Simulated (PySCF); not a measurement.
Gas-phase reaction: Ge(CH3)4 + 3 C3H4 (propyne) → CH3GeH3 + 3 C4H6 (cyclic)

Method: PySCF energies plus ideal-gas RRHO corrections (1 bar). † marks an energy on the PBE0/def2-TZVP geometry and frequencies; other levels use their own. CCSD(T) freezes the core. 6-31G* has spherical d functions here. All species are closed-shell singlets. Ge: all electrons, no relativistic terms. CCSD(T) isn't extrapolated to the basis-set limit.

LDA/def2-TZVP† gives ΔH°(298 K) = -46 kJ.

**Question.** What do ωB97M-V/def2-TZVP†, CCSD(T)/def2-SVP†, HF/6-31G* give?

**Answer.** ωB97M-V/def2-TZVP†: 56 kJ; CCSD(T)/def2-SVP†: 25 kJ; HF/6-31G*: 57 kJ. For scale, ΔH°(298 K) is -46 kJ at this level, 56 kJ at ωB97M-V/def2-TZVP†, and runs from -132 to 109 kJ over the 18 levels computed.
